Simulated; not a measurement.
The numbers below are computed, except where a source is named.
Neutral moscovium inside a hard spherical wall (all orbitals vanish at R), configuration held at [Rn] 5f14 6d10 7s2 7p3 and not refilled when levels cross. Code: a radial shooting solver on a logarithmic mesh with Libxc functionals. Model: scalar-relativistic Kohn-Sham, PBE, spin-polarised, spherical densities, point nucleus; open shells are filled with parallel spins first (spin-orbit coupling, left out, can overturn this in heavy ions). Eigenvalues in eV for spin up, with the zero of energy where the potential of the charges vanishes at infinity; a dash marks a level that is unbound or too diffuse for the functional's potential to be trusted. A positive occupied level is held by the wall or, in an anion where self-interaction has pushed it up, behind a barrier. The pressure on the wall is -dE/dV.

R (bohr)	E (hartree)	kinetic (hartree)	e(6p)	e(6d)	e(7s)	e(7p)	e(7d, empty)	e(6f, empty)	pressure (GPa)
free	-50657.7528	70741.305	-85.502	-21.568	-19.172	-4.770	-	-	0
12	-50657.7527	70741.307	-85.494	-21.561	-19.165	-4.765	1.031	3.049	0.00128
10	-50657.7521	70741.312	-85.448	-21.515	-19.123	-4.728	1.561	4.193	0.0183
5	-50657.5540	70742.339	-82.152	-18.403	-16.419	-1.172	11.742	14.418	22.7
4	-50657.0162	70744.951	-77.921	-14.569	-12.811	4.947	24.295	22.380	153
3.5	-50656.1922	70748.863	-73.408	-10.482	-8.454	12.408	37.786	29.873	472
2.5	-50648.2450	70783.379	-49.453	13.735	23.593	63.964	114.94	68.927	7330

Timing: 7 timed runs behind this took 0.51 to 0.59 s of wall time each (median 0.54 s), on one thread of Arm Neoverse N1. The hosts were shared with other jobs.
